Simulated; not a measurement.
Rn L, 37 electrons, occupied as [Kr] 4d1.

All-electron calculation, scalar-relativistic Kohn-Sham, SCAN, spin-polarised, spherical densities, finite nucleus; open shells are filled with parallel spins first (spin-orbit coupling, left out, can overturn this in heavy ions); meta-GGA in the generalised Kohn-Sham scheme; Fermi nuclear charge, rms radius 5.6915 fm. Program: a radial shooting solver on a logarithmic mesh with Libxc functionals.

Energy parts (hartree):
total: -21832.3313
kinetic: 25264.4692
electron-nucleus: -51077.5485
Hartree: 4299.5283
exchange-correlation: -318.7802

Orbitals (lengths in bohr, moments of r in powers of bohr; <r^-3> diverges for s and p1/2; r(max) is where P^2 peaks):
orbital  occ.  eigenvalue (hartree)  <r^-3>    r(max)       <r^4>
1s up       1             -3718.979       -  0.009125   2.787e-07
1s down     1             -3718.976       -  0.009125   2.787e-07
2s up       1             -754.5063       -   0.05337  0.00003916
2s down     1             -754.4562       -   0.05336  0.00003916
2p up       3             -654.0068   35910   0.04488  0.00003358
2p down     3             -653.9596   35920   0.04488  0.00003358
3s up       1             -252.3472       -    0.1497    0.001313
3s down     1             -252.3171       -    0.1497    0.001312
3p up       3             -223.5882    8787    0.1505    0.001471
3p down     3             -223.5522    8788    0.1505    0.001469
3d up       5             -196.8209    1034    0.1226    0.001097
3d down     5             -196.7660    1033    0.1226    0.001096
4s up       1             -117.6873       -    0.3190     0.01932
4s down     1             -117.4832       -    0.3190     0.01935
4p up       3             -107.0211    2908    0.3318     0.02298
4p down     3             -106.8222    2906    0.3317     0.02301
4d up       1             -96.31317   338.1    0.3253     0.02343

The highest occupied level is 4d up at -2620.8 eV. For comparison, the ionisation energy in NIST's Atomic Spectra Database is 2674 eV (theoretical). In exact Kohn-Sham theory the highest level is minus the ionisation energy, but local and semilocal functionals leave it too shallow, through self-interaction and a potential that decays too fast; potentials with the right tail come closer. The density falls to 0.001 e/bohr^3 at r = 0.88 bohr. The electron density at the nucleus is 4.096e+06 e/bohr^3 (large components only). The spin density at the nucleus is -12.31 e/bohr^3 (1s -4.16, 2s -14.69, 3s 0.37, 4s 6.17). Spin moment in Bohr magnetons: 1. Summed over all electrons, <r^2> = 1.664 bohr^2, which gives a Langevin (diamagnetic) susceptibility term of -1.32 x 10^-6 cm^3/mol.

Empty levels of this run are not shown, since the potential may be unsettled where no density lies.

The run behind this took 0.18 s of wall time on one thread (processor not recorded).
